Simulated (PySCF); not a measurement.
Energy profile

The step: CH₆AlNO ([CH3][Al]([NH2])[OH]) + H₂ → CH₅AlO ([CH3][AlH][OH]) + NH₃ (still joined by a long Al–N bond); bonds formed: Al1–H6, N2–H5; bonds broken: H5–H6; bonds weakened to dative contacts: Al1–N2 (atoms numbered as in the saddle structure below).

```xyz
12
angstrom
Al -0.0834 0.2054 -0.3354
N 1.5104 0.6410 0.5836
C -1.0502 -1.3932 0.2106
O 0.0390 0.7998 -1.9301
H 0.4060 1.3983 0.9246
H -0.5821 1.5845 0.7509
H 1.9212 0.0641 1.3039
H 2.2298 1.1737 0.1131
H -1.1041 -1.4821 1.2998
H -0.5625 -2.2972 -0.1687
H -2.0780 -1.4009 -0.1648
H -0.6459 0.7066 -2.5876
```

Electronic energies by CCSD(T) at an estimated basis limit (MP2 extrapolated from triple and quadruple zeta, plus CCSD(T) − MP2 in triple zeta), on PBE0-D4/def2-TZVP structures; CH₈AlNO, singlet; no counterpoise correction. Program: PySCF 2.14 with density fitting (its default auxiliary sets; JK sets also for MP2 and CCSD(T)). Basis: def2-TZVPP and def2-QZVPP. Cores are frozen in the correlated methods. Extrapolation: Hartree–Fock as exp(−7.88 √X), correlation as X^−2.97.

Give the profile in kcal/mol, counted from the separated reactants. (To be estimated.)

Computed:
```json
{"point": "separated: CH₆AlNO (linked as [CH3][Al]([NH2])[OH]; Al1, N2, C3, O4, H7, H8, H9, H10, H11, H12; singlet) + H₂ (H5, H6; singlet)", "kcal/mol": "0.00"}
{"point": "start structure", "kcal/mol": "-0.84"}
{"point": "saddle", "kcal/mol": "21.95"}
{"point": "end structure", "kcal/mol": "-8.87"}
{"point": "separated: CH₅AlO (linked as [CH3][AlH][OH]; Al1, C3, O4, H6, H9, H10, H11, H12; singlet) + NH₃ (N2, H5, H7, H8; singlet)", "kcal/mol": "17.60"}
```

No T1 diagnostic of these runs exceeds 0.012.

For scale, one of the runs: CCSD(T)/def2-TZVPP, 247 basis functions, launched by `OMP_NUM_THREADS=4 python run.py`. Time: 18 min of wall clock on 4 CPU threads of an Arm Neoverse V1; the host was shared. Peak host memory: 4.9 GiB.
